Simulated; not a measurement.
Reactions of CH8O4Si2 (`C[SiH](O)[Si](O)(O)O`).

Gas-phase electronic energies from the program, PBE0-D4/def2-TZVP geometries. CCSD(T)/CBS is the MP2 limit (def2-TZVPP, def2-QZVPP) plus CCSD(T) − MP2 in def2-TZVPP, frozen cores. This one scheme is used for every species. DFT in def2-TZVPP. For Br outer-core shells are correlated without core-valence functions, which leaves a few kJ/mol of doubt a bond. Scalar relativity is left out up to krypton. Each species was taken in one conformer, which may not be the lowest.

| reaction | CCSD(T)/CBS(def2) (kcal/mol) |
| --- | --- |
| `C[SiH](O)[Si](O)(O)O` + H₂O → `C[SiH](O)O` + `O[SiH](O)O` | -31.6 |
| `C[SiH](O)[Si](O)(O)O` + HBr → `C[SiH](O)Br` + `O[SiH](O)O` | -31.3 |
| `C[SiH](O)[Si](O)(O)O` + H₂O → orthosilicic acid + `C[SiH2]O` | -32.1 |
| `C[SiH](O)[Si](O)(O)O` + `O[SiH2]S` → `O[SiH2]S[Si](O)(O)O` + `C[SiH2]O` | -22.1 |
| `C[SiH](O)[Si](O)(O)O` + silanol → `C[SiH](O)O[SiH3]` + `O[SiH](O)O` | ? |

(1) Fill in the missing values. (An estimate is asked.)

Largest T1 diagnostic: 0.012, for `C[SiH](O)[Si](O)(O)O`.

Answers

(1) The program gave: `C[SiH](O)[Si](O)(O)O` + silanol → `C[SiH](O)O[SiH3]` + `O[SiH](O)O`: -37.0 kcal/mol.

Wall-clock times of runs on species here: PBE0-D4/def2-TZVP vibrational analysis (9 runs), 0.8 s to 4.1 min each. They ran on 2 to 4 threads of various AMD EPYC processors (where recorded). Some shared hosts; development build.
